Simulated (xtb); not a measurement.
xtb input:

```bash
xtb mol.xyz --gfn 2 --ohess tight --chrg 0 --uhf 1
```
mol.xyz:
```
10

N      2.14897529    -0.47986456     0.82652303
C      0.91410288    -0.23008376     0.28983525
C      0.11520834    -1.28437563    -0.28204051
C     -1.13080229    -0.85518268    -0.63944074
S     -1.41403087     0.81674437    -0.36465410
C      0.20687762     0.95545526     0.27783101
H      2.68985993    -1.10596513     0.28812473
H      2.70526289     0.40489627     0.96602591
H      0.47723484    -2.30121407    -0.33780684
H      0.52212616     1.91502087     0.63009356
```

Task: What final total energy does it print?

Result: -16.63663 Eh (GFN2-xTB).
